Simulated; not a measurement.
Values are calculated unless marked as measured or tabulated.
Rn32+, configuration [Kr] 4d10 4f8.

Code: a radial shooting solver on a logarithmic mesh with Libxc functionals. Model: scalar-relativistic Kohn-Sham, LDA (Slater exchange, Perdew-Wang correlation), spin-unpolarised, spherical densities, finite nucleus; Fermi nuclear charge, rms radius 5.6915 fm.

Energy parts (Ry):
total: -46029.9106
kinetic: 52866.5727
electron-nucleus: -111063.3756
Hartree: 12892.9495
exchange-correlation: -726.0571

Orbitals (lengths in bohr, moments of r in powers of bohr; r(90%) holds 90 % of the orbital's charge):
1s: occ. 2; eigenvalue (Ry) -7319.179; r(90%) 0.0277; <r> 0.01505
2s: occ. 2; eigenvalue (Ry) -1399.046; r(90%) 0.0986; <r> 0.06329
2p: occ. 6; eigenvalue (Ry) -1199.644; r(90%) 0.0947; <r> 0.05800
3s: occ. 2; eigenvalue (Ry) -403.0259; r(90%) 0.239; <r> 0.1629
3p: occ. 6; eigenvalue (Ry) -346.5350; r(90%) 0.247; <r> 0.1655
3d: occ. 10; eigenvalue (Ry) -292.4589; r(90%) 0.232; <r> 0.1500
4s: occ. 2; eigenvalue (Ry) -151.6790; r(90%) 0.494; <r> 0.3467
4p: occ. 6; eigenvalue (Ry) -132.4081; r(90%) 0.527; <r> 0.3665
4d: occ. 10; eigenvalue (Ry) -111.6029; r(90%) 0.549; <r> 0.3739
4f: occ. 8; eigenvalue (Ry) -89.70253; r(90%) 0.544; <r> 0.3586
5s: occ. 0; eigenvalue (Ry) -76.77903; r(90%) 0.896; <r> 0.6447
5p: occ. 0; eigenvalue (Ry) -69.16017; r(90%) 0.957; <r> 0.6857

The highest occupied level is 4f at -1220.5 eV. For comparison, the ionisation energy in NIST's Atomic Spectra Database is 1250 eV (theoretical). In exact Kohn-Sham theory the highest level is minus the ionisation energy, but local and semilocal functionals leave it too shallow, through self-interaction and a potential that decays too fast; potentials with the right tail come closer. The density falls to 0.001 e/bohr^3 at r = 1.13 bohr. The electron density at the nucleus is 4.071e+06 e/bohr^3 (large components only). Summed over all electrons, <r^2> = 4.515 bohr^2, which gives a Langevin (diamagnetic) susceptibility term of -3.58 x 10^-6 cm^3/mol.

Beside tabulated values, note that spin-unpolarised runs miss the spin-polarisation part of the exchange energy of open shells, and scalar-relativistic runs lack spin-orbit coupling.

Cost: the run behind this took 0.14 s of wall time on one thread (processor not recorded).
